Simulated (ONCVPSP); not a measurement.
# tellurium: ONCV pseudisation with PBE, fully relativistic reference atom.

Te (Z = 52), optimised norm-conserving Vanderbilt (ONCV), made with ONCVPSP 4.0.1 (PBE, fully relativistic). Core [Kr] 4d10, reference 5s2 5p4. Waves: 5s: rc 1.40 bohr, ncon 3, nbas 6, qcut 4.5 1/bohr, 2 projectors, debl 3.7 Ha; 5p: rc 2.00 bohr, ncon 3, nbas 7, qcut 4.4 1/bohr, 2 projectors, debl 2.2 Ha. Local part: polynomial inside 1.05 bohr (lpopt 5, dvloc0 0 Ha). Core correction: Teter function, fcfact 3.25, rcfact 1.55.

Open shells are filled in proportion to 2j + 1.

All-electron outer shells of the reference configuration (PBE, scalar-relativistic, ld1.x):

```
shell  level (eV)  outermost node (bohr)  outermost maximum (bohr)
   4p     -114.41                   0.38                      0.74
   4d      -41.65                   0.36                      0.81
   5s      -15.11                   0.91                      1.80
   5p       -5.95                   1.00                      2.17
```

Question: Does this generation succeed?

Answer: No. ONCVPSP 4.0.1 stopped with "ERROR pspot: first pseudo wave function has node, program will stop": the optimised pseudo-wave of the first projector has a node, so the radial equation cannot be inverted for a potential. It happened in the s channel.

Timing: the ONCVPSP run behind this lasted 0.3 s of wall time on one thread (processor not recorded).
